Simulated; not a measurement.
Polarisabilities and homonuclear dispersion coefficients (atomic units). All-electron calculation, scalar-relativistic Kohn-Sham, LDA (Slater exchange, Perdew-Wang correlation), spin-polarised, spherical densities, finite nucleus; open shells are filled with parallel spins first (spin-orbit coupling, left out, can overturn this in heavy ions); Fermi nuclear charge, rms radius of each element as measured or else 0.836 A^(1/3) + 0.57 fm. Program: a radial shooting solver on a logarithmic mesh with Libxc functionals. Response by self-consistent Sternheimer equations with the Hartree and adiabatic LDA kernel, the relativistic mass of each level held fixed and spin-orbit coupling left out. For heavy and open-shell atoms this level of theory can miss by tens of per cent. "Uncoupled" leaves out the induced potential. Quadrupole and octupole values are given only where no p, d or f shell is open.

| species | configuration | alpha1 (bohr^3) | alpha1, uncoupled | alpha2 (bohr^5) | alpha3 (bohr^7) | C6 | C8 | recommended alpha1 |
|---|---|---|---|---|---|---|---|---|
| Xe2+ | [Kr] 4d10 5s2 5p4 | 12.70 | 21.27 | - | - | 91.22 | - | - |
| Tc3+ | [Kr] 4d4 | 5.575 | 7.962 | - | - | 25.51 | - | - |
| Cu2+ | [Ar] 3d9 | 3.250 | 4.127 | - | - | 8.991 | - | - |
| Be2+ | [He] | 0.05664 | 0.05967 | 0.01804 | 0.01434 | 0.01253 | 0.02219 | - |
| Cm3+ | [Rn] 5f7 | 8.450 | 18.07 | - | - | 61.11 | - | - |
| Al | [Ne] 3s2 3p1 | 65.84 | 95.87 | - | - | 578.9 | - | 57.8 +/- 1 |
| Hg | [Hg] | 33.77 | 68.38 | 245.6 | 3940 | 328.1 | 12500 | 33.91 +/- 0.34 |
| Kr2+ | [Ar] 3d10 4s2 4p4 | 7.424 | 11.69 | - | - | 36.71 | - | - |

Recommended values: Schwerdtfeger and Nagle, table of static dipole polarisabilities (2023 update), measured or computed.

Run times: 8 timed runs behind this needed 0.09 to 3.9 s of wall time each (median 0.83 s), on one thread (processor not recorded).
